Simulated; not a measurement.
rhodium atom (Rh), quartet (core potentials on Rh).

The input:
Input:
```yaml
crystal:
  periodic: [false, false, false]
  atoms:
    - {symbol: Rh, position_ang: [0.00000000, 0.00000000, 0.00000000]}
basis:
  gaussian:
    orbitals: def2-SVP
hamiltonian:
  xc: pbe
magnetization: {spin_polarized: true, initial_magnetization: 3}
```

### Question
Predict the number of basis functions from PBE/def2-SVP.

### Answer
31

### Question
What is the computed total energy (PBE/def2-SVP)?

### Answer
-110.4714 Eh
